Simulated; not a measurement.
Input (B3LYP-D3(BJ)/def2-TZVP):

Input:
```yaml
crystal:
  periodic: [false, false, false]
  atoms:
    - {symbol: Sn, position_ang: [-0.02712803, -0.00623639, 1.33444593]}
    - {symbol: I, position_ang: [0.94680236, -1.71215131, -0.66690681]}
    - {symbol: I, position_ang: [-0.94465027, 1.70550502, -0.68840483]}
basis:
  gaussian:
    orbitals: def2-TZVP
hamiltonian:
  xc: b3lyp
  dispersion: d3bj
total_charge: 1
magnetization: {spin_polarized: true, initial_magnetization: 1}
relax: {f_tol: 0.002, max_steps: 150}
```

Output:

```
WARN dft: RAYON_NUM_THREADS=1 ignored (pool sized by the plan → 1); use --threads N
Functional definition: B3LYP
integrals: 0.08 GiB planned
1254 factors; their error is unknown
mean field: 1.03 GiB planned
mean field evaluation 1: about -22030.6723 eV, gradient 2.2e1 eV
mean field evaluation 2: about -22006.1920 eV, gradient 6.4e1 eV
mean field evaluation 4: about -22034.0396 eV, gradient 6.0e0 eV
mean field evaluation 8: about -22034.2380 eV, gradient 2.3e-1 eV
mean field evaluation 16: about -22034.7490 eV, gradient 1.2e-2 eV
mean field evaluation 32: about -22035.1752 eV, gradient 2.5e-5 eV
mean field evaluation 64: about -22034.7459 eV, gradient 4.9e-1 eV
mean field -22035.17518298 eV, -809.7777519963 hartree, gradient 2.5e-5 eV, S^2 0.755943; 9 other end points of the search recorded, 0 dependent functions left out
the calculation of the forces begins
reference -22035.17540190 eV, -809.7777600415 hartree; 36, 35 occupied and 114, 115 virtual orbitals, 1254 factors
relax step   1: F+E_penalty+E_count = -22035.47809189 eV  Δ(F+E_penalty+E_count) = +0.000e0 eV  max|allowed force component| = 4.097e-1 eV/Å  Δτ_max = 0.0000 Å  (349 SCF iters, accepted)
these checks for a lower state are left out or cut short: starts, cluster_reference, orbital_swaps, neighbouring_geometries, increment
integrals: 0.08 GiB planned
1254 factors; their error is unknown
mean field: 1.04 GiB planned
mean field evaluation 96: about -22034.7039 eV, gradient 6.0e0 eV
mean field -22035.32760556 eV, -809.7833534227 hartree, gradient 2.2e-5 eV, S^2 0.754806; 0 other end points of the search recorded, 0 dependent functions left out
the calculation of the forces begins
reference -22035.32782282 eV, -809.7833614071 hartree; 36, 35 occupied and 114, 115 virtual orbitals, 1254 factors
relax step   2: F+E_penalty+E_count = -22035.64545902 eV  Δ(F+E_penalty+E_count) = -1.674e-1 eV  max|allowed force component| = 2.314e-1 eV/Å  Δτ_max = 0.1946 Å  (49 SCF iters, accepted)
these checks for a lower state are left out or cut short: starts, cluster_reference, orbital_swaps, neighbouring_geometries, increment
integrals: 0.08 GiB planned
1254 factors; their error is unknown
mean field: 1.04 GiB planned
mean field -22035.29500990 eV, -809.7821555544 hartree, gradient 1.3e-5 eV, S^2 0.753825; 0 other end points of the search recorded, 0 dependent functions left out
the calculation of the forces begins
reference -22035.29522486 eV, -809.7821634542 hartree; 36, 35 occupied and 114, 115 virtual orbitals, 1254 factors
relax step   3: F+E_penalty+E_count = -22035.62320361 eV  Δ(F+E_penalty+E_count) = +2.226e-2 eV  max|allowed force component| = 4.945e-1 eV/Å  Δτ_max = 0.1950 Å  (47 SCF iters, rejected (line search))
these checks for a lower state are left out or cut short: starts, cluster_reference, orbital_swaps, neighbouring_geometries, increment
integrals: 0.08 GiB planned
1254 factors; their error is unknown
mean field: 1.04 GiB planned
mean field -22035.35155399 eV, -809.7842335113 hartree, gradient 3.6e-5 eV, S^2 0.754290; 0 other end points of the search recorded, 0 dependent functions left out
the calculation of the forces begins
reference -22035.35177036 eV, -809.7842414627 hartree; 36, 35 occupied and 114, 115 virtual orbitals, 1254 factors
relax step   4: F+E_penalty+E_count = -22035.67510275 eV  Δ(F+E_penalty+E_count) = -2.964e-2 eV  max|allowed force component| = 4.847e-3 eV/Å  Δτ_max = 0.0951 Å  (43 SCF iters, accepted)
these checks for a lower state are left out or cut short: starts, cluster_reference, orbital_swaps, neighbouring_geometries, increment
integrals: 0.08 GiB planned
1254 factors; their error is unknown
mean field: 1.04 GiB planned
mean field evaluation 128: about -22035.3516 eV, gradient 1.8e-5 eV
mean field -22035.35158336 eV, -809.7842345906 hartree, gradient 1.8e-5 eV, S^2 0.754292; 0 other end points of the search recorded, 0 dependent functions left out
the calculation of the forces begins
reference -22035.35179973 eV, -809.7842425420 hartree; 36, 35 occupied and 114, 115 virtual orbitals, 1254 factors
relax step   5: F+E_penalty+E_count = -22035.67510544 eV  Δ(F+E_penalty+E_count) = -2.684e-6 eV  max|allowed force component| = 1.437e-4 eV/Å  Δτ_max = 0.0007 Å  (46 SCF iters, accepted)
integrals: 0.08 GiB planned
1254 factors; their error is unknown
mean field: 1.04 GiB planned
mean field -22035.35158336 eV, -809.7842345906 hartree, gradient 1.4e-5 eV, S^2 0.754292; 2 other end points of the search recorded, 0 dependent functions left out
the calculation of the forces begins
reference -22035.35179973 eV, -809.7842425420 hartree; 36, 35 occupied and 114, 115 virtual orbitals, 1254 factors
Total energy: -22035.67532181 eV, -809.7961317593 hartree
Atom 0 at    -0.029490    -0.006495     1.503478 Å, force     0.000001    -0.000006     0.000144 eV/Å
Atom 1 at     0.814223    -1.470331    -0.752934 Å, force    -0.000033     0.000062    -0.000068 eV/Å
Atom 2 at    -0.809709     1.463944    -0.771410 Å, force     0.000032    -0.000056    -0.000076 eV/Å
Dipole moment:    -0.010195    -0.001060     0.727580 e Å
```
